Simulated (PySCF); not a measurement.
Isomers C5H5F3O:

A. `InChI=1S/C5H5F3O/c6-4-2-1-3(9-4)5(7)8/h1-5H/t3-,4-/m0/s1`
B. `InChI=1S/C5H5F3O/c1-3(9)4(6)2-5(7)8/h2,5H,1H3/b4-2-`
C. SMILES C=COC(=C)C(F)(F)F

Spectrum 1. 1H NMR (400 MHz, computed): δ 6.78 (m, 1H), 6.59 (m, 1H), 6.40 (m, 1H), 6.31 (m, 1H), 5.35 (m, 1H). 13C{1H} NMR (computed): δ 139.4 (CH), 138.4 (CH), 121.5 (CH), 121.0 (CH), 92.9 (CH).

Spectrum 2. 1H NMR (400 MHz, computed): δ 6.70 (m, 1H), 5.29 (m, 1H), 5.28 (m, 1H), 4.91 (m, 1H), 4.71 (m, 1H). 13C{1H} NMR (computed): δ 158.2 (C), 152.3 (CH), 129.0 (C), 104.1 (CH2), 94.5 (CH2).

Spectrum 3. 1H NMR (400 MHz, computed): δ 6.96 (m, 1H), 6.46 (m, 1H), 2.48 (s, 3H). 13C{1H} NMR (computed): δ 197.1 (C), 166.5 (C), 117.0 (CH), 115.9 (CH), 29.1 (CH3).

PySCF 2.14.0 with density-fitted response routines calculation with coordinates at the GFN2-xTB level and shielding tensors at PBE0/pcSseg-1 (GIAO); one computed conformer, no solvent, non-relativistic, equivalent nuclei averaged.

Referencing at the same level of theory: 1H and 13C against TMS. Splittings of carbon signals by F and P are missing where no couplings were computed. Where no couplings were computed, multiplicities follow the n + 1 count of equivalent neighbours, and m marks all less simple cases (inequivalent or close neighbours, rings, F or P nearby). Shifts are as computed. Against solution values, carbons near 30 ppm lie about +3 ppm off and those near 130 ppm about +5 ppm. Of 1211 compounds with measured shifts, 218 miss one by over three times the rms of a fit or turn the order of signals round; such compounds aren't used in these exercises.

Match each spectrum to its structure.

Results:

1–A, 2–C, 3–B.

- Spectrum 1 (A): 5 13C signals; δC 139.4 is an alkene CH; δC 138.4 is an alkene CH.
- Spectrum 2 (C): 5 13C signals; δC 158.2 is an alkene carbon bearing oxygen; δC 152.3 is an alkene carbon bearing oxygen.
- Spectrum 3 (B): 5 13C signals; δC 197.1 is a ketone carbonyl carbon; δC 115.9 is an allylic sp3 CH bonded to 2 F.

Time and hardware: 3 timed runs behind this (PBE0/pcSseg-1 NMR shielding; inputs of 14 atoms) needed 24 to 46 s of wall time each, on one thread of Arm Neoverse N1 or Arm Neoverse V2. The hosts were shared with other jobs.
